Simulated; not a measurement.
Values are calculated unless marked as measured or tabulated.
Problem. The bohrium ion Bh+, 106 electrons, occupied as [Rn] 5f14 6d3.5 7s2 7d0.5 (fractional occupations, a model configuration). Level of theory: Dirac Kohn-Sham, PBE, spin-unpolarised, spherical densities, point nucleus; open shells are shared between the two j in proportion to 2j + 1 (a radial shooting solver on a logarithmic mesh with Libxc functionals).

Spin-orbit splittings of the eigenvalues, e(l+1/2) - e(l-1/2), with zeta = 2 splitting/(2l+1) and mean radii in bohr:

shell  occ.  splitting (eV)  zeta (eV)  <r> j=l-1/2  <r> j=l+1/2
2p        6            8421       5614      0.03450      0.04706
3p        6            2016       1344       0.1074       0.1297
3d       10           362.1      144.9       0.1109       0.1171
4p        6           563.5      375.7       0.2445       0.2860
4d       10           94.82      37.93       0.2781       0.2894
4f       14               ?          ?       0.2696       0.2749
5p        6           154.8      103.2       0.5077       0.5921
5d       10           22.31      8.925       0.6347       0.6615
5f       14           4.086      1.167       0.8206       0.8425
6p        6           28.04      18.69        1.143        1.392
6d      3.5           1.960     0.7841        1.925        2.055
7d      0.5          0.1248    0.04993        6.853        7.129

Estimate the 4f splitting.

Solution. 27.33 eV (zeta = 7.809 eV).

Timing: the calculation behind this took 0.22 s of wall time on one thread (processor not recorded).
